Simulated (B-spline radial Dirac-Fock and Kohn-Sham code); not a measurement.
# Core and valence levels of No³⁺

System: No³⁺, configuration [Rn] 5f13, inside a Watson sphere of charge -3 and radius 2 Å (a model of the Madelung potential; inside it an electron's potential energy is raised by 21.6 eV); nuclear rms radius 5.8989 fm (A = 259).

Level of theory: Dirac-Fock energy differences between relaxed states, corrected for Breit and QED terms; a B-spline atomic structure program. The model has no electron correlation. Energies are counted from the vacuum level. Subshells whose hole state is unreliable or did not converge are left out.

All terms are in eV, carry their sign (relaxation lowers the binding energy) and add up to the binding energy; ⟨r⟩ is the mean radius of the orbital in the initial state.

```csv
subshell,−ε (Koopmans),relaxation,Gaunt,retardation,QED,binding energy,⟨r⟩ (bohr)
K (1s),150399.0,-116.99,-768.31,74.91,-372.10,149216.5,0.012
L1 (2s),29475.6,-70.51,-99.32,8.09,-66.12,29247.7,0.048
L2 (2p1/2),28510.6,-77.24,-165.58,14.11,-8.99,28272.9,0.038
L3 (2p3/2),22018.6,-68.67,-98.19,24.89,-9.44,21867.2,0.050
M1 (3s),7776.9,-41.38,-20.74,1.80,-15.44,?,0.125
M2 (3p1/2),7333.3,-43.31,-33.97,2.28,-2.59,7255.7,0.117
M3 (3p3/2),5784.5,-38.55,-19.58,5.24,-2.68,5729.0,0.138
M4 (3d3/2),5102.7,-42.72,-15.00,1.55,0.95,5047.5,0.118
M5 (3d5/2),4811.9,-41.26,-10.64,1.68,0.27,4762.0,0.124
N1 (4s),2150.0,-20.95,-5.12,0.45,-4.27,2120.1,0.270
N2 (4p1/2),1941.9,-21.27,-8.44,0.53,-0.63,1912.1,0.267
N3 (4p3/2),1513.0,-18.73,-4.37,1.32,-0.68,1490.6,0.305
N4 (4d3/2),1187.1,-19.26,-2.72,0.23,0.28,1165.7,0.298
N5 (4d5/2),1111.5,-18.55,-1.63,0.28,0.11,1091.7,0.309
O1 (5s),522.3,-9.29,-1.25,0.10,-1.15,510.7,0.550
O2 (5p1/2),433.4,-8.96,-2.01,0.11,-0.14,422.4,0.566
O3 (5p3/2),321.6,-7.34,-0.92,0.32,-0.15,313.5,0.645
O4 (5d3/2),189.8,-6.43,-0.40,0.03,0.08,183.1,0.704
O5 (5d5/2),172.9,-5.96,-0.16,0.04,0.04,166.8,0.732
"O6,7 (5f)",23.49,-3.52,0.15,-0.03,0.04,20.13,1.011
P1 (6s),84.71,-1.75,-0.24,0.01,-0.24,82.50,1.213
P2 (6p1/2),55.02,-1.49,-0.33,0.01,-0.02,53.19,1.325
P3 (6p3/2),35.40,-0.86,-0.12,0.05,-0.02,34.45,1.576
```

Question: Which binding energy belongs in the row of M1 (3s)?

Answer: 7701.2 eV, the sum of the terms in that row (to rounding).

For the deepest level, K (1s), the Breit terms make up -0.465 % of the binding energy, QED -0.249 % and orbital relaxation -0.078 %.

Spin-orbit splittings: 2p 6405.7 eV, 3p 1526.8 eV, 3d 285.6 eV, 4p 421.5 eV, 4d 73.98 eV, 5p 108.9 eV, 5d 16.29 eV.

Values without a named source are computed, but for edge energies of neutral atoms, which are taken from tables.
